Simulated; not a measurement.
Input (CCSD(T)/aug-cc-pVDZ):

Input:
```yaml
crystal:
  periodic: [false, false, false]
  atoms:
    - {symbol: C, position_ang: [-0.00000000, -0.00000000, -2.03845764]}
    - {symbol: C, position_ang: [-0.00000000, -0.00000000, -0.79131676]}
    - {symbol: C, position_ang: [0.00000000, 0.00000000, 0.56764548]}
    - {symbol: C, position_ang: [0.00000000, 0.00000000, 1.78765060]}
    - {symbol: H, position_ang: [0.00000000, 0.00000000, 2.84686993]}
basis:
  gaussian:
    orbitals: aug-cc-pVDZ
total_charge: -1
magnetization: {spin_polarized: false}
correlation: {method: ccsd_t, electrons: outside_noble_gas}
output: {forces: true}
```

End of the output:

```
mean field evaluation 8: about -4134.0320 eV, gradient 4.0e-2 eV
mean field evaluation 16: about -4134.0311 eV, gradient 4.3e-1 eV
mean field -4134.03199642 eV, -151.9228737210 hartree, gradient 4.5e-6 eV, S^2 0.000000; 0 other end points of the search recorded, 0 dependent functions left out; unrestricted orbitals would lower it
4 core orbitals not correlated
reference -4134.03199642 eV, -151.9228737210 hartree; 9, 9 occupied and 88, 88 virtual orbitals, 1047 factors
densities: 0.62 GiB planned
second order -14.09455758 eV of doubles, -0.00000000 eV of singles
coupled cluster: 0.42 GiB planned
cycle   1  -13.78434691 eV  change    3.1e-1 eV  update   1.2e-1
cycle   2  -14.26993809 eV  change   -4.9e-1 eV  update   4.0e-2
cycle   3  -14.40017333 eV  change   -1.3e-1 eV  update   1.9e-2
cycle   4  -14.40431601 eV  change   -4.1e-3 eV  update   6.7e-3
cycle   5  -14.40697794 eV  change   -2.7e-3 eV  update   3.0e-3
cycle   6  -14.40749124 eV  change   -5.1e-4 eV  update   9.6e-4
cycle   7  -14.40692908 eV  change    5.6e-4 eV  update   4.1e-4
cycle   8  -14.40677689 eV  change    1.5e-4 eV  update   1.8e-4
cycle   9  -14.40677003 eV  change    6.9e-6 eV  update   7.9e-5
cycle  10  -14.40675324 eV  change    1.7e-5 eV  update   3.1e-5
cycle  11  -14.40671263 eV  change    4.1e-5 eV  update   1.3e-5
cycle  12  -14.40672583 eV  change   -1.3e-5 eV  update   6.0e-6
cycle  13  -14.40672342 eV  change    2.4e-6 eV  update   2.3e-6
perturbative correction -0.83284074 eV, -0.0306063326 hartree
the calculation of the forces begins
Total energy: -4149.27156058 eV, -152.4829173742 hartree
Atom 0 at    -0.000000    -0.000000    -2.038458 Å, force     0.000000     0.000000    -2.788091 eV/Å
Atom 1 at    -0.000000    -0.000000    -0.791317 Å, force    -0.000000    -0.000000     1.045932 eV/Å
Atom 2 at     0.000000     0.000000     0.567645 Å, force     0.000000     0.000000    -1.066326 eV/Å
Atom 3 at     0.000000     0.000000     1.787651 Å, force    -0.000000    -0.000000     2.138852 eV/Å
Atom 4 at     0.000000     0.000000     2.846870 Å, force    -0.000000    -0.000000     0.669633 eV/Å
Dipole moment:     0.000000     0.000000     1.357668 e Å
```
